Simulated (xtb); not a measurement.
xtb was given this input:
```
$ xtb mol.xyz --gfn 0 --chrg 1 --gbsa toluene --json

# file mol.xyz
16

O      1.48956799     1.61452391     0.15518637
Si     1.50701182     0.02779887     0.34972997
O      1.25954908    -0.36134013     1.87274902
O      2.59193758    -0.86993965    -0.40434432
O      0.14224236    -0.58065139    -0.53135071
Si    -1.50150189    -0.05029107    -0.37031245
O     -1.52908749     1.46163017    -0.86587999
O     -2.10780866    -1.10633613    -1.40413417
O     -1.84890988    -0.14764465     1.18714632
H      1.76563598     2.08404689    -0.62991433
H      0.95017088     0.23561218     2.55121529
H      3.47348946    -1.04637238    -0.08690554
H      0.31366330    -1.28041343    -1.17169890
H     -1.55373757     2.22822375    -0.29657333
H     -2.96304825    -1.03731351    -1.81986332
H     -2.04324055    -0.95082977     1.66691473
```

Q: What does this run give for the partial charges in atom order, HOMO-LUMO gap, total energy?

A: 
* **partial charges in atom order**: O1 -0.62, Si2 0.99, O3 -0.59, O4 -0.62, O5 -0.54, Si6 0.99, O7 -0.59, O8 -0.62, O9 -0.62, H10 0.47, H11 0.47, H12 0.47, H13 0.41, H14 0.47, H15 0.47, H16 0.47
* **HOMO-LUMO gap**: 5.90 eV
* **total energy**: -28.6634 Eh
